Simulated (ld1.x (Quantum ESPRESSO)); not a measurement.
# Varying the PAW potential for plutonium (Pu)

Base potential:

ld1.x (Quantum ESPRESSO) 7.5 input, shortened:

```
&input
   title='Pu', zed=94., rel=1, dft='BLYP', iswitch=3,
   config='[Rn] 5f6 6d0 7s1.75 7p0.25'
 /
 &inputp
   pseudotype=3, lpaw=.true., tm=.true., lloc=-2, rcloc=1.95,
   nlcc=.true., new_core_ps=.true., rcore=1.25,
   which_augfun='BESSEL', rmatch_augfun=1.45
 /
8
6S  1  0   2.00   0.00  2.00  2.50  0.0
7S  2  0   1.75   0.00  2.00  2.50  0.0
6P  2  1   6.00   0.00  2.45  3.05  0.0
7P  3  1   0.25   0.00  2.45  3.05  0.0
6D  3  2   0.00   0.00  2.85  3.65  0.0
6D  3  2   0.00   0.70  2.85  3.65  0.0
5F  4  3   6.00   0.00  1.30  1.65  0.0
5F  4  3   0.00   0.30  1.30  1.65  0.0
 &test
   configts(1)='5f6 6s2 6p6 6d0 7s1.75 7p0.25'
 /
```

All-electron outer shells of the reference configuration (BLYP, scalar-relativistic, ld1.x):

```tsv
shell	level (eV)	outermost node (bohr)	outermost maximum (bohr)
5p	-223.16	0.39	0.67
5d	-106.12	0.41	0.76
6s	-49.24	0.75	1.29
6p	-22.58	0.85	1.56
7s	-4.02	1.69	3.43
5f	-2.15	0.42	0.99
6d	-1.51	1.03	2.48
7p	-1.06	2.18	5.18
```

Cutoffs, loose and tight: the cutoffs (Ry, on a coarse ladder) from which the occupation-weighted sum of valence levels, in a spherical-Bessel basis at the reference potential, stays within 10 and 1 mRy of its value at 400 Ry. They do not see the model core or the augmentation charge, which bear on the density cutoff. Test errors are all-electron minus pseudo excitation energies from the reference, over the configurations 5f6 6s2 6p6 6d0 7s2 7p0; 5f6 6s2 6p6 6d0 7s1 7p0; 5f6 6s2 6p6 6d0 7s0 7p0; 5f5 6s2 6p6 6d1 7s1 7p0; 5f6 6s2 6p6 6d1 7s0 7p0; 5f6 6s1 6p6 6d0 7s2 7p0; 5f5 6s2 6p6 6d0 7s2 7p0. A dash means not determined; rows that change the core or the reference have their own tests. The largest error is taken over the tests solved by every variant that gives reliable tests at all: 5f6 6s2 6p6 6d0 7s0 7p0; 5f6 6s2 6p6 6d0 7s1 7p0; 5f6 6s2 6p6 6d0 7s2 7p0.

A true bound ghost makes a file unfit for plane-wave use even where its test errors are small: the radial tests pick states by their node count and pass the ghost by.

Cutoffs are not given where the Bessel-basis levels miss the radial ones by over 6 mRy, ghosts where they miss by over 20 mRy; a channel whose overlap is not positive is not tested.

A file whose overlap is not positive is unfit for use, and its test errors describe a broken file.

| change | outcome | bound ghosts | largest test error (meV) |
| --- | --- | --- | --- |
| base | generated, overlap not positive | not determined (overlap not positive) | -13 |
| wave 5f channel at 0.3 Ry: rcut 1.30, rcutus 1.65 bohr becomes 5f channel at -0.13 Ry: rcut 1.30, rcutus 1.65 bohr | generated, overlap not positive | not determined (overlap not positive) | -13 |
| local potential all-electron potential smoothed inside 2.22 bohr (lloc = -2) | generated, overlap not positive | not determined (overlap not positive) | -14 |
| functional PBE | generated, overlap not positive | not determined (overlap not positive) | -13 |
| waves 5f (bound): rcut 1.30, rcutus 1.56 bohr; 5f channel at 0.3 Ry: rcut 1.30, rcutus 1.56 bohr | generated, overlap not positive | not determined (overlap not positive) | -14 |
| waves 6d (bound): rcut 2.85, rcutus 3.80 bohr; 6d channel at 0.7 Ry: rcut 2.85, rcutus 3.80 bohr | generated, overlap not positive | not determined (overlap not positive) | -13 |
| reference 5f6 6s2 6p6 6d0 7s2 7p0 | generated, overlap not positive | not determined (overlap not positive) | -15 over the solved tests; test run stopped at test 4 of 7 (negative rho), 1 before it not solved |
| waves 6s (bound): rcut 1.94, rcutus 2.06 bohr; 7s (bound): rcut 1.94, rcutus 2.06 bohr | generated, overlap not positive | not determined (overlap not positive) | -14 |

Task: What comes out with this change to the base: type TM; waves now 6p (bound): rc 3.05 bohr; 6d (bound): rc 3.65 bohr; 5f (bound): rc 1.65 bohr; 6s (bound): rc 2.50 bohr; local potential the s channel?

Result: outcome: failed: the pseudo-atom did not reach self-consistency.

Task: What comes out with this change to the base: local potential all-electron potential smoothed inside 1.40 bohr (lloc = -1)?

Result: outcome: generated, overlap not positive; bound ghosts: s (p, d not tested, overlap not positive); largest test error (meV): -15. A file whose overlap is not positive is unfit for use, and its test errors describe a broken file.

Run times: 10 timed runs behind this (1 unconverged or failed) lasted 2.4 to 6.7 s of wall time each (median 4.7 s), on one thread (processor not recorded).
